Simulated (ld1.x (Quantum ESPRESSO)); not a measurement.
**Scattering properties, PAW potential for nickel**

Ni (Z = 28), PAW, made with ld1.x (Quantum ESPRESSO) 7.5 (PBE, fully relativistic). Core [Ne], reference 3s2 3p6 3d8 4s2 4p0. Waves: 3s (bound): rcut 1.15, rcutus 1.45 bohr; 4s (bound): rcut 1.15, rcutus 1.45 bohr; 3p (bound): rcut 1.40, rcutus 1.60 bohr; 4p (bound, empty): rcut 1.40, rcutus 1.60 bohr; 3d (bound): rcut 0.90, rcutus 0.95 bohr; 3d channel at 1.8 Ry: rcut 0.90, rcutus 0.95 bohr. Local part: all-electron potential smoothed inside 1.10 bohr (lloc = -1). Core correction: Bessel-smoothed model core inside 0.95 bohr. Augmentation charge: BESSEL, radius 0.85 bohr.

Open shells are filled in proportion to 2j + 1 (rel_dist='average').

The phase is arctan(r·u′/u) with u = r·R(r), unwrapped; energies in Ry, scanned from -10 to 5 Ry. A pole is an energy at which the radial function vanishes at the test radius. The pseudo phase is shifted by a multiple of π to meet the all-electron one at the reference energy, and phase errors are pseudo minus all-electron; the curves can meet again beyond the range given. Levels narrower than the energy grid can be missing from the lists of poles.

| channel | radius (bohr) | reference energy (Ry) | poles, all-electron | poles, pseudo | unbroken range about the reference energy with phases within 0.05 rad | phase error 1 Ry above the reference energy (rad) |
| --- | --- | --- | --- | --- | --- | --- |
| s | 1.75 | -0.41 | -8.05 | -8.05 | the whole range | +0.001 |
| p1/2 | 1.75 | -0.09 | -5.16 | -5.14, -0.36, 1.89 | -0.2 to 0.2 | -1.452 |
| p3/2 | 1.75 | -0.09 | -4.99 | -4.97, -0.44, 2.13 | -0.3 to 0.2 | -1.106 |
| d3/2 | 1.75 | -0.66 | -0.12 | -0.12 | the whole range | +0.000 |
| d5/2 | 1.75 | -0.65 | -0.09 | -0.09 | the whole range | +0.000 |

The ghost test of this file was not conclusive.

Phases in the p1/2 channel:

```
E (Ry)  all-electron  pseudo
-10.00         1.374   4.531
 -9.76         1.371   4.528
 -9.52         1.368   4.526
 -9.28         1.364   4.523
 -9.04         1.360   4.520
 -8.80         1.356   4.516
 -8.56         1.351   4.513
 -8.32         1.346   4.509
 -8.08         1.340   4.504
 -7.84         1.334   4.499
 -7.60         1.327   4.493
 -7.36         1.318   4.486
 -7.12         1.308   4.478
 -6.88         1.295   4.467
 -6.64         1.278   4.453
 -6.40         1.253   4.433
 -6.16         1.214   4.399
 -5.92         1.133   4.330
 -5.68         0.862   4.098
 -5.44        -0.930   2.233
 -5.20        -1.543   1.607
 -4.96        -1.663   1.497
 -4.72        -1.716   1.452
 -4.48        -1.747   1.425
 -4.24        -1.769   1.407
 -4.00        -1.787   1.393
 -3.76        -1.802   1.381
 -3.52        -1.817   1.371
 -3.28        -1.830   1.361
 -3.04        -1.843   1.352
 -2.80        -1.857   1.342
 -2.56        -1.871   1.333
 -2.32        -1.885   1.323
 -2.08        -1.901   1.312
 -1.84        -1.918   1.300
 -1.60        -1.937   1.287
 -1.36        -1.958   1.273
 -1.12        -1.981   1.256
 -0.88        -2.007   1.237
 -0.64        -2.037   1.221
 -0.40        -2.072   1.322
 -0.16        -2.113  -2.118
  0.08        -2.162  -2.185
  0.32        -2.220  -2.358
  0.56        -2.292  -2.753
  0.80        -2.381  -3.539
  1.04        -2.493  -4.177
  1.28        -2.634  -4.461
  1.52        -2.808  -4.600
  1.76        -3.016  -4.681
  2.00        -3.246  -4.734
  2.24        -3.477  -4.773
  2.48        -3.687  -4.802
  2.72        -3.864  -4.826
  2.96        -4.007  -4.846
  3.20        -4.120  -4.863
  3.44        -4.211  -4.879
  3.68        -4.284  -4.893
  3.92        -4.343  -4.906
  4.16        -4.393  -4.919
  4.40        -4.434  -4.931
  4.64        -4.469  -4.943
  4.88        -4.500  -4.955
```

The calculation behind this took 2.1 s of wall time on one thread (processor not recorded).
